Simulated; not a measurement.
A set of 12 reactions (substitution), with CCSD(T)/CBS values in kJ/mol:

```json
{"reaction": "`CCSCC` + `NC(O)O` → `COC(N)O` + `CCSC`", "ΔE": "50.4"}
{"reaction": "`CCC(C)CC` + `NCS` → `CCSCN` + `CCCC`", "ΔE": "-9.0"}
{"reaction": "`CCCI` + `CCO` → `CCCOCC` + HI", "ΔE": "38.1"}
{"reaction": "`C/C=C(\\F)C=S` + `O[SiH2]O` → `O[SiH2]OC=S` + `C/C=C\\F`", "ΔE": "38.9"}
{"reaction": "`NCC(O)=S` + `BNC` → `BN(C)CN` + `OC=S`", "ΔE": "53.6"}
{"reaction": "`CC[Se]B(O)O` + `N=CS` → `CSC=N` + `C[Se]B(O)O`", "ΔE": "-2.3"}
{"reaction": "`F[SiH2]C[TeH]` + H–F → `FC[SiH2]F` + H₂Te", "ΔE": "97.2"}
{"reaction": "`CCN1BC1` + `CSS` → `CCSSC` + `B1CN1`", "ΔE": "-14.1"}
{"reaction": "`C[CH2][Ge][Cl]` + `P[SeH]` → `C[Se]P` + `[CH3][Ge][Cl]`", "ΔE": "-8.4"}
{"reaction": "`OCBF` + `OCO` → `OCOCO` + `BF`", "ΔE": "48.5"}
{"reaction": "`C=C(C)[SiH3]` + `CO[Si]O` → `CO[Si]OC` + `C=C[SiH3]`", "ΔE": "78.0"}
{"reaction": "`CCC(C)CC` + `OB(Cl)Cl` → `CCOB(Cl)Cl` + `CCCC`", "ΔE": "35.3"}
```

Gas-phase electronic energies from the program, PBE0-D4/def2-TZVP geometries. CBS: MP2 limit from def2 TZ/QZ plus the TZ coupled-cluster correction, frozen cores. This one scheme is used for every species. Double bonds are as drawn, so ΔE can hold a change between cis and trans. DFT in def2-TZVPP. B3LYP here is the variant with VWN-RPA as its local correlation; programs differ in this. Elements past krypton have def2 core potentials. For Ge, I, Se, Te outer-core shells are correlated without core-valence functions, which leaves a few kJ/mol of doubt a bond. Scalar relativity is left out up to krypton. Each species was taken in one conformer, which may not be the lowest.

Q: Give the mean, mean absolute and largest difference (level minus CCSD(T)/CBS, kJ/mol) for: r2SCAN-D4, PBE0-D4, B3LYP-D4, ωB97X-V, ωB97M-V, PBE, B3LYP, HF/def2-TZVPP, CCSD/def2-TZVPP, CCSD(T)/def2-TZVPP, MP2/def2-QZVPP, SCS-MP2/def2-QZVPP, HF/CBS(def2), CCSD/CBS(def2). (Best estimate.)

A: Computed: 
| level | mean | mean absolute | largest |
| --- | --- | --- | --- |
| r2SCAN-D4 | -4.3 | 5.0 | -20.4 |
| PBE0-D4 | -2.6 | 3.9 | -14.9 |
| B3LYP-D4 | -6.2 | 6.7 | -22.7 |
| ωB97X-V | -5.9 | 6.8 | -25.6 |
| ωB97M-V | -3.9 | 4.4 | -20.2 |
| PBE | -5.2 | 6.8 | -26.0 |
| B3LYP | -8.1 | 9.9 | -35.5 |
| HF/def2-TZVPP | -10.1 | 14.2 | -42.4 |
| CCSD/def2-TZVPP | -2.6 | 4.7 | -14.3 |
| CCSD(T)/def2-TZVPP | -2.1 | 3.6 | -9.5 |
| MP2/def2-QZVPP | 2.6 | 4.0 | 13.5 |
| SCS-MP2/def2-QZVPP | -1.0 | 1.6 | -4.1 |
| HF/CBS(def2) | -10.3 | 14.3 | -41.7 |
| CCSD/CBS(def2) | -0.5 | 1.7 | -4.9 |

The largest T1 diagnostic in the set is 0.018, for `OC=S` (customary mark 0.02).

CCSD(T)/CBS is a level of theory with its own doubt, and the functionals carry their triple-zeta basis error, so these figures describe this set and don't rank the functionals.

Wall-clock times of runs on species here (2 to 20 atoms): PBE0-D4/def2-TZVPP single point (46 runs), 0.15 to 39 s each on 2 to 4 threads, plus one NVIDIA H100 GPU for 3 of the runs; CCSD(T)/def2-QZVPP single point (10 runs), 0.75 s to 8.6 min each on 2 threads, plus one NVIDIA H100 GPU for 4 of the runs; MP2/def2-QZVPP single point (36 runs), 3.5 to 66 s each on 2 to 4 threads, plus one NVIDIA H100 GPU for 6 of the runs; PBE0-D4/def2-TZVP vibrational analysis (28 runs), 1.2 s to 3.5 min each on 2 to 4 threads. They ran on various AMD EPYC, Arm Neoverse and Intel Xeon processors (where recorded). Some hosts and some GPUs were shared, so the times are rough. The program was a development build.
